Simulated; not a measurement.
The program was given this input:
Input:
```yaml
crystal:
  periodic: [false, false, false]
  atoms:
    - {symbol: P, position_ang: [0.00000000, 0.00000000, 0.00000000]}
basis:
  gaussian:
    orbitals: cc-pVDZ
total_charge: -1
magnetization: {spin_polarized: true, initial_magnetization: 2}
correlation: {method: ccsd_t}
```

Problem. What T1 diagnostic does the program with CCSD(T)/cc-pVDZ give?

Solution. 0.009

Problem. Give the total energy at the level CCSD(T)/cc-pVDZ.

Solution. -340.763951 Ha

A gas-phase anion may not be bound at this level; its values then depend on the basis.
